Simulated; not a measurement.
Gas-phase electronic energies from the program, PBE0-D4/def2-TZVP geometries. CBS: MP2 limit from def2 TZ/QZ plus the TZ coupled-cluster correction, frozen cores. This one scheme is used for every species. Functionals use def2-TZVPP. Each species was taken in one conformer, which may not be the lowest.

Reaction (cleavage of the B–Si bond): `B[SiH](F)F` + `COCN` → `BNCOC` + `F[SiH2]F`

```
         level  ΔE (kJ/mol)
     r2SCAN-D4       -178.5
           PBE       -174.0
        r2SCAN       -178.4
MP2/def2-TZVPP       -187.2
```

(1) What does CCSD(T)/CBS give? (An estimate is asked.)

Largest T1 diagnostic among the species: 0.012.

Answers

(1) The calculation gave: -177.6 kJ/mol. The listed levels differ from it by -0.9, 3.6, -0.8, -9.6 kJ/mol.

In def2-TZVPP, CCSD(T) changes the Hartree–Fock value by −4.5 kJ/mol (the triples alone add −2.0 kJ/mol) and MP2 changes it by −12.6 kJ/mol.

CCSD(T)/CBS has its own doubt, a few kJ/mol and more with outer-core shells, so smaller differences from it don't rank the levels.

Wall-clock times of runs on species here (5 to 13 atoms): PBE0-D4/def2-TZVPP single point (4 runs), 0.6 to 3.1 s each; PBE0-D4/def2-TZVP vibrational analysis (2 runs), 4.1 to 64 s each. They ran on 2 to 4 threads of various AMD EPYC and Arm Neoverse processors. The hosts were shared with other jobs. The program was a development build.
